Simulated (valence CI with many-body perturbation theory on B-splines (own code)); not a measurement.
**Energy levels of Bk16+**

Level of theory: valence CI with perturbative core correlation (CI+MBPT): three valence electrons over a frozen Dirac-Fock core [Xe] 4f14 5d10, radial functions for each j: 7 s, 7 p, 7 d, 7 f, 4 g, 2 h, with the one-electron correlation potential Σ1 (screened to all orders), the two-electron term Σ2, the three-electron term Σ3, Breit, model QED; selected single and double excitations, second order for the rest, scaled by the run's own slope (own B-spline code, finite nucleus).

No measured spectrum was set against this ion. As an estimate, terms of the open shell hold to a few per cent of their energy, and close levels can change places; configurations with another count of f electrons can be misplaced by thousands of cm⁻¹. The lowest computed level is not the ground level that NIST lists (2F°5/2, for many ions itself from theory).

Levels 136 to 180 of 201, with energies above the lowest level, (6s^2 6p1/2) J=1/2. "Leading %" is the weight of the configuration and term that name the level; weights of strongly mixed levels are sums over their largest components and can fall short. In the jj column 3d3/2^4 stands for four electrons in 3d with j = 3/2. Lifetimes count E1, E2, E3, M1 and M2 decay at the calculated energies, and are blank where another channel may lead or the interval is too uncertain; long ones can be off by a factor of two.

```
No.  Configuration  Term     J  E (cm⁻¹)  Leading %      g  Lifetime                Leading jj
136          5f6p²   ²F°   5/2    660540         29  0.866   22.7 ps  5f5/2 6p1/2 6p3/2 (51 %)
137          5f6p²   ⁴G°   7/2    662680         25  1.063   19.5 ps  5f5/2 6p1/2 6p3/2 (54 %)
138          5f6p²   ²H°   9/2    662830         31  1.050   24.8 ps  5f5/2 6p1/2 6p3/2 (64 %)
139          5f²6p   ⁴I°  11/2    663090         32  1.044   23.7 ps      5f5/2^2 6p3/2 (77 %)
140          5f6p²   ⁴F°   3/2    664280         53  0.565   20.2 ps  5f5/2 6p1/2 6p3/2 (70 %)
141          5f²6p   ⁴G°   5/2    667100         38  0.836   25.8 ps      5f5/2^2 6p3/2 (56 %)
142          5f²6p   ²H°  11/2    669220         40  1.118   23.8 ps  5f5/2 5f7/2 6p3/2 (74 %)
143          5f²6p   ⁴D°   3/2    671410         26  1.226   20.9 ps      6p1/2^2 6p3/2 (46 %)
144          5f²6p   ⁴G°   9/2    672560         31  1.106   23.6 ps  5f5/2 5f7/2 6p3/2 (70 %)
145          5f²6p   ⁴F°   5/2    673630         33  0.955   23.5 ps      5f5/2^2 6p3/2 (51 %)
146          5f²6p   ⁴I°  13/2    675200         64  1.133   23.3 ps  5f5/2 5f7/2 6p3/2 (89 %)
147          5f6p²   ²D°   3/2    675320         30  1.078   23.4 ps  5f5/2 6p1/2 6p3/2 (56 %)
148          5f²6p   ²G°   7/2    675750         21  1.057   20.4 ps  5f7/2 6p1/2 6p3/2 (54 %)
149          5f6p²   ⁴G°   9/2    676310         23  1.133   20.3 ps  5f5/2 5f7/2 6p3/2 (51 %)
150          5f6p²   ²F°   7/2    677640         23  1.085   24.4 ps  5f7/2 6p1/2 6p3/2 (32 %)
151          5f²6p   ²F°   5/2    679450         19  1.016   22.8 ps  5f5/2 5f7/2 6p3/2 (67 %)
152          5f6p²   ²D°   5/2    679580         40  1.202   21.8 ps  5f7/2 6p1/2 6p3/2 (72 %)
153          5f²6p   ⁴G°   7/2    679860         32  1.075   23.1 ps  5f5/2 5f7/2 6p3/2 (89 %)
154          5f²6p   ²I°  11/2    680360         50  1.051   24.1 ps  5f5/2 5f7/2 6p3/2 (68 %)
155          5f²6p   ²D°   3/2    680710         28  1.000   25.0 ps  5f5/2 5f7/2 6p3/2 (69 %)
156          5f6p²   ²G°   9/2    680800         34  1.071   26.3 ps  5f5/2 5f7/2 6p3/2 (44 %)
157          5f²6p   ⁴D°   1/2    682350         48  0.257   23.6 ps  5f5/2 6p1/2 6p3/2 (45 %)
158          5f6p²   ²F°   7/2    682610         33  1.158   22.5 ps  5f5/2 5f7/2 6p3/2 (34 %)
159          5f6p²   ²H°  11/2    686860         21  1.114   24.1 ps  5f5/2 5f7/2 6p3/2 (50 %)
160          5f²6p   ⁴G°   9/2    686910         37  1.196   21.8 ps  5f5/2 5f7/2 6p3/2 (63 %)
161          5f²6p   ⁴I°  15/2    687170         93  1.191   23.6 ps      5f7/2^2 6p3/2 (64 %)
162          5f²6p   ²F°   7/2    687300         14  1.111   21.6 ps  5f5/2 5f7/2 6p3/2 (60 %)
163          5f²6p   ²F°   5/2    688470         50  0.981   25.6 ps  5f5/2 5f7/2 6p3/2 (77 %)
164          5f²6p   ²G°   9/2    690450         34  1.120   23.7 ps  5f5/2 5f7/2 6p3/2 (45 %)
165          5f²6p   ²S°   1/2    692450         40  1.742   25.1 ps  5f5/2 5f7/2 6p3/2 (73 %)
166          5f²6p   ²I°  13/2    693230         61  1.111   23.8 ps  5f5/2 5f7/2 6p3/2 (70 %)
167          5f²6p   ⁴G°  11/2    693630         62  1.217   24.1 ps      5f7/2^2 6p3/2 (46 %)
168          5f²6p   ⁴S°   3/2    695490         32  1.509   23.5 ps  5f5/2 5f7/2 6p3/2 (58 %)
169          5f²6p   ²G°   7/2    696530         30  1.043   26.7 ps  5f5/2 5f7/2 6p3/2 (54 %)
170          5f²6p   ²G°   9/2    697100         44  1.146   23.9 ps      5f7/2^2 6p3/2 (79 %)
171          5f6p²   ²P°   3/2    697380         29  1.173   27.1 ps  5f7/2 6p1/2 6p3/2 (56 %)
172          5f²6p   ²I°  13/2    699000         59  1.062   23.7 ps      5f7/2^2 6p3/2 (60 %)
173          5f²6p   ⁴D°   5/2    699280         31  1.161   24.6 ps      5f7/2^2 6p3/2 (49 %)
174          5f²6p   ²H°  11/2    701970         61  1.097   23.6 ps      5f7/2^2 6p3/2 (75 %)
175          5f²6p   ⁴D°   7/2    702260         39  1.182   26.7 ps  5f5/2 5f7/2 6p3/2 (75 %)
176          5f²6p   ²F°   5/2    702940         33  0.982   23.0 ps  5f7/2 6p1/2 6p3/2 (39 %)
177          5f²6p   ²D°   3/2    704790         30  1.249   23.6 ps  5f5/2 5f7/2 6p3/2 (42 %)
178          5f²6p   ⁴P°   5/2    707380         47  1.335   24.1 ps  5f5/2 5f7/2 6p3/2 (81 %)
179          5f²6p   ²P°   1/2    710000         57  1.024   25.1 ps      5f7/2^2 6p3/2 (66 %)
180          5f²6p   ²F°   7/2    710060         57  1.119   25.6 ps      5f7/2^2 6p3/2 (82 %)
```

Where two levels of one J and parity lie close, their mixing, g and order are uncertain.

Time and hardware: the run behind this needed 2.3 min on one thread of Intel Xeon at 2.3 GHz. The host was shared with other jobs.
